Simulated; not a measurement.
Mt, 109 electrons, occupied as [Hg] 5f14 6p4 6d9 7s2 (a chosen configuration; the ground configuration is not known).

All-electron calculation, scalar-relativistic Kohn-Sham, RPBE, spin-polarised, spherical densities, finite nucleus; open shells are filled with parallel spins first (spin-orbit coupling, left out, can overturn this in heavy ions); Fermi nuclear charge, rms radius 6.02 fm (estimated from 0.836 A^(1/3) + 0.57 fm). Program: a radial shooting solver on a logarithmic mesh with Libxc functionals.

Energy parts (eV):
| part | energy |
|---|---|
| total | -1186068.78 |
| kinetic | 1534122.69 |
| electron-nucleus | -3128553.30 |
| Hartree | 426011.98 |
| exchange-correlation | -17650.15 |

Orbitals (lengths in bohr, moments of r in powers of bohr; r(max) is where P^2 peaks):
orbital  occ.  eigenvalue (eV)    r(max)
1s up       1        -178481.5  0.005669
1s down     1        -178481.4  0.005669
2s up       1        -35850.31   0.03618
2s down     1        -35850.18   0.03618
2p up       3        -27459.23   0.03305
2p down     3        -27459.07   0.03305
3s up       1        -9533.137    0.1043
3s down     1        -9533.034    0.1043
3p up       3        -7284.610    0.1119
3p down     3        -7284.505    0.1119
3d up       5        -5837.334   0.09254
3d down     5        -5837.217   0.09255
4s up       1        -2678.623    0.2311
4s down     1        -2678.454    0.2311
4p up       3        -1950.104    0.2564
4p down     3        -1949.936    0.2564
4d up       5        -1398.869    0.2590
4d down     5        -1398.685    0.2590
4f up       7        -875.2857    0.2189
4f down     7        -875.1109    0.2189
5s up       1        -674.2749    0.4625
5s down     1        -673.9050    0.4626
5p up       3        -434.2071    0.5265
5p down     3        -433.8942    0.5266
5d up       5        -236.5289    0.5807
5d down     5        -236.1404    0.5807
5f up       7         -55.1134    0.6538
5f down     7         -54.2829    0.6528
6s up       1        -116.8244    0.9304
6s down     1        -115.0599    0.9276
6p up       3         -54.6345     1.128
6p down     1         -52.4380     1.125
6d up       5          -7.9577     1.489
6d down     4          -6.4658     1.511
7s up       1          -8.7006     2.204
7s down     1          -8.2062     2.237

The highest occupied level is 6d down at -6.466 eV. The density falls to 0.001 e/bohr^3 at r = 4.46 bohr. The spin density at the nucleus is -31.8 e/bohr^3 (1s -18.8, 2s 4.3, 3s 9.1, 4s 5.0, 5s 11.0, 6s -130.6, 7s 88.2). Summed over all electrons, <r^2> = 82.15 bohr^2, which gives a Langevin (diamagnetic) susceptibility term of -65.1 x 10^-6 cm^3/mol. Spin moment in Bohr magnetons: 3.

Run time: the run behind this took 0.41 s of wall time on one thread (processor not recorded).
